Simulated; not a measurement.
`C=CCI` + `O=CO` → `C=CCOC=O` + HI  (substitution at a C–I bond)

Isolated molecules relaxed with PBE0-D4/def2-TZVP; ΔE leaves out vibrations. CBS: MP2 limit from def2 TZ/QZ plus the TZ coupled-cluster correction, frozen cores. This one scheme is used for every species. Functionals use def2-TZVPP. Elements past krypton have def2 core potentials. For I outer-core shells are correlated without core-valence functions, which leaves a few kJ/mol of doubt a bond. Each species was taken in one conformer, which may not be the lowest.

```json
{"species": "`C=CCI`", "B2PLYP energy (Eh)": "-414.77882"}
{"species": "`O=CO`", "B2PLYP energy (Eh)": "-189.72041"}
{"species": "`C=CCOC=O`", "B2PLYP energy (Eh)": "-306.34683"}
{"species": "HI", "B2PLYP energy (Eh)": "-298.13822"}
```

Question: Work out ΔE.

Answer: ΔE = (-306.34683) + (-298.13822) − (-414.77882) − (-189.72041) = 0.01418 Eh = +0.39 eV. CCSD(T)/CBS gives +0.43 eV.

Largest T1 diagnostic among the species: 0.016.

In def2-TZVPP, CCSD(T) changes the Hartree–Fock value by +0.11 eV (the triples alone add +0.03 eV) and MP2 changes it by +0.23 eV.

Wall-clock times of runs on species here (2 to 12 atoms): PBE0-D4/def2-TZVPP single point (4 runs), 0.35 to 2.8 s each; PBE0-D4/def2-TZVP vibrational analysis (3 runs), 3.6 s to 1.8 min each. They ran on 2 to 4 threads of AMD EPYC or AMD EPYC 7R13 (where recorded). Some hosts were shared, so the times are rough. The program was a development build.
